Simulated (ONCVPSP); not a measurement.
**Before and after: ONCV potential for Po**

ONCVPSP 4.0.1 input, shortened (lines: element, Z, core and valence counts, functional; n l f; lmax; l rc ep ncon nbas qcut; lloc lpopt rc5 dvloc0; l nproj debl; icmod fcfact rcfact), PW91, scalar-relativistic:

```
  Po 84.00   12    3  -109134      upf
    1    0    2.00
    2    0    2.00
    2    1    6.00
    3    0    2.00
    3    1    6.00
    3    2   10.00
    4    0    2.00
    4    1    6.00
    4    2   10.00
    4    3   14.00
    5    0    2.00
    5    1    6.00
    5    2   10.00
    6    0    2.00
    6    1    4.00
    3
    0    1.60    0.00    4    9    3.50
    1    2.45    0.00    3    6    3.80
    2    1.15    0.00    3    7    8.20
    3    2.40    0.25    4    7    4.10
    2    5    1.15    0.00
    0    2    2.00
    1    2    0.60
    2    0    0.90
    3    1    3.00
    3    5.50    1.80
```

Change: core correction Teter function, fcfact 5.5, rcfact 0.94.

Cutoffs: the cutoffs (Ha) at which the residual kinetic energy of the hardest occupied pseudo-wave falls to 1 and 0.1 mHa per electron; they do not see the model core or the augmentation charge, which bear on the density cutoff. Errors are all-electron minus pseudo energies relative to the spin-unpolarised reference configuration.

**Question.** Predict the effect on cutoff, ghosts and configuration errors.

**Answer.** The potential gets neither clearly harder nor softer (27 Ha and 84 Ha → 27 Ha and 84 Ha); both files keep a bound ghost (f, s); of the 4 tests that both files solve, the error grows in 0 and shrinks in 4 by more than 15 % and 0.3 meV (median size 25.8 → 10.5 meV). A model core, the more so a compact one, raises the density cutoff, which this test does not measure.

| quantity | base | changed |
| --- | --- | --- |
| cutoff, loose | 27 Ha | 27 Ha |
| cutoff, tight | 84 Ha | 84 Ha |
| bound ghosts | s, f | s, f |
| GHOST(+) flags under 300 eV | p at 16.1 eV | p at 16.1 eV |
| error for 5d10 6s2 6p3, meV [ΔE 9.27 eV] | -8.0 | -4.7 |
| error for 5d10 6s2 6p2, meV [ΔE 26.34 eV] | -44 | -16 |
| error for 5d10 6s2 6p1, meV [ΔE 51.94 eV] | -154 | -39 |
| error for 5d10 6s2 6p3.5, meV [ΔE 3.71 eV] | -2.2 | -1.7 |
| s: phases at 1.62 bohr within 0.05 rad from the reference energy up to (Ha; the scan ends near 5) | to the end of the scan | to the end of the scan |
| p: phases at 2.49 bohr within 0.05 rad from the reference energy up to (Ha; the scan ends near 5) | to the end of the scan | to the end of the scan |
| d: phases at 1.17 bohr within 0.05 rad from the reference energy up to (Ha; the scan ends near 5) | to the end of the scan | to the end of the scan |
| f: phases at 2.43 bohr within 0.05 rad from the reference energy up to (Ha; the scan ends near 5) | 1.5 | 1.5 |
| rms error of d²Exc/dni dnj with the model core, mHa | 2.98 | 3.12 |

Base: The cutoffs count occupied waves only; projector 2 of the s channel, the hardest unoccupied one, needs 107 Ha at the loose tolerance. Changed file: The cutoffs count occupied waves only; projector 2 of the s channel, the hardest unoccupied one, needs 107 Ha at the loose tolerance. A true bound ghost makes a file unfit for plane-wave use even where its test errors are small: the radial tests pick states by their node count and pass the ghost by.

The phases are scanned on a grid, which can step over a narrow ghost, so a range of agreement may be shorter than given.

Cost: two timed runs behind this took 3.8 s of wall time each, on one thread (processor not recorded).
